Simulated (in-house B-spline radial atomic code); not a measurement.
Two electrons outside the [Xe] 4f14 5d10 core: the radium ion Ra⁸⁺

Computed with an all-electron radial atomic-structure program (B-spline basis): configuration interaction (CI) of the two valence electrons in the field of the frozen Dirac-Fock core, alone and with many-body perturbation theory for the core (screened one- and two-electron correlation potentials), Breit and QED terms; no-pair Dirac Hamiltonian, finite nucleus. Labels give the configuration (outer n counted up each series) and the leading LS term, or the jj pair where no LS term holds 70 %.

Command:
```bash
python run_mb.py task.json out
```
Settings (nuclear radius in fm, box in bohr, cutoff in hartree):
```
basis_form          3
Z                   88
core_configuration  [Xe] 4f14 5d10
rms_radius          5.7211
mass_number         226
speed_of_light      137.036
box_radius          9.0
lmax                6
intervals           61
virtual_cutoff      15488.0
```

Cost of the run: 110 s on 1 thread of AMD EPYC 7R13 Processor, with other jobs on the host.

Excitation energies (eV):

```tsv
level	purity of the LS term	CI alone	CI + MBPT + Breit + QED	Landé g of the LS mixture
6s2 1S0	0.999	0	0	-
6s6p 3P°0	1.0	14.175	15.043	-
6s6p 3P°1	0.836	15.542	16.213	1.42
6s6p 3P°2	1.0	22.717	23.779	1.50
6s6p 1P°1	0.833	26.846	26.885	1.08
6p2 3P0	0.756	34.416	34.735	-
5f6s 3F°2	1.0	38.5	38.471	0.67
5f6s 3F°3	0.976	?	?	?
5f6s 3F°4	1.0	38.835	38.908	1.25
5f6s 1F°3	0.976	?	?	?
```

(1) Where does 5f6s 3F°3 lie?

(2) Where does 5f6s 1F°3 lie?

(3) What is the first ionisation energy?

Some electric-dipole lines (reduced elements in atomic units, length form; vacuum wavelengths from the computed energies):

```
    upper      lower  D bare (size)  D with core polarisation (size)  λ (nm)  A (s⁻¹)
6s6p 3P°1    6s2 1S0          0.834                            0.673  76.473  6.8e+08
6s6p 1P°1    6s2 1S0           1.94                              1.6  46.117  1.8e+10
  6p2 3P0  6s6p 3P°1           1.28                             1.04  66.939  7.3e+09
```

Weak lines are less accurate than strong ones.

Answers

(1) 38.617 eV in CI alone and 38.621 eV with all corrections; g = 1.08.

(2) 39.877 eV in CI alone and 40.099 eV with all corrections; g = 1.00.

(3) 126.93 eV to the 6s1/2 state of the next ion (124.74 eV from CI alone). NIST lists 124 ± 2.2 eV (tabulated theory).
